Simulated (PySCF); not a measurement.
Spinor energies of Bk(67+) (berkelium, charge +67)

Start: [Ar] 3d10 4s2. Calculated with PySCF 2.14 in an even-tempered Gaussian basis (15 s from 13 bohr⁻², ratio 2.8; 14 p from 17 bohr⁻², ratio 2.8; 8 d from 30 bohr⁻², ratio 2.8; 4 f from 67 bohr⁻², ratio 3): generalised Hartree-Fock with the X2C-1e Hamiltonian and a Gaussian nucleus; one run each with spin-orbit coupling (SO) switched off, then screened by Boettger's factors.

```csv
spinor shell,electrons,"ε, spin-free (eV)","ε, screened SO (eV)",weight of nominal j (screened SO),"rms radius, screened SO (bohr)"
1s1/2,2,-136870.5,-136766.3,1.000,0.0140
2s1/2,2,-29808.7,-29777.4,1.000,0.0569
2p1/2,2,-25165.8,-28913.2,1.000,0.0474
2p3/2,4,-25165.8,-23894.8,1.000,0.0576
3s1/2,2,-10721.3,-10712.6,1.000,0.144
3p1/2,2,-9415.4,-10333.5,1.000,0.136
3p3/2,4,-9415.4,-9094.9,1.000,0.154
3d3/2,4,-8391.8,-8539.3,1.000,0.132
3d5/2,6,-8391.8,-8292.0,1.000,0.137
4s1/2,2,-5239.9,-5238.0,1.000,0.296
```

```csv
quantity,spin-free,screened SO
E (hartree),-27965.09130,-28082.34398
M_J,0,0
⟨J²⟩,0.000,0.000
⟨L²⟩,0.000,0.221
⟨S²⟩,0.000,0.221
```

Breit and QED terms are absent; they matter most for the inner s and p1/2 levels.

Densities and radii are taken from the X2C orbitals without a picture-change correction, which distorts them close to the nucleus.

Without spin-orbit coupling the j labels of p, d and f shells carry no meaning; the spin-free column gives the mean over the occupied spinors of each nl shell.
